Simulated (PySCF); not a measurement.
Constitutional and geometric isomers with formula CH4OSi2. Isolated molecules, 0 K electronic values unless said otherwise. One relaxed conformer stands for each flexible species; it need not be the lowest. Strings in code marks are SMILES.

These are PBE-D3(BJ)/def2-TZVP // B3LYP-D3(BJ)/def2-TZVP run with PySCF values and carry that method's errors. All candidates: neutral, multiplicity 1. 

```json
{
 "dipole_moment": "4.28 D",
 "LUMO": "-3.17 eV",
 "HOMO": "-5.96 eV"
}
```

### Question
Say which member has these values.
A. `[SiH2]=[Si]1CO1`
B. `C1=[SiH][SiH2]O1`
C. `O=[Si]1C[SiH2]1`
D. `[SiH3]C1=[SiH]O1`

### Answer
C, `O=[Si]1C[SiH2]1`. The others give `C1=[SiH][SiH2]O1`: 0.62 D, -2.90 eV, -5.34 eV; `[SiH2]=[Si]1CO1`: 1.43 D, -3.22 eV, -5.70 eV; `[SiH3]C1=[SiH]O1`: 2.33 D, -3.36 eV, -5.58 eV
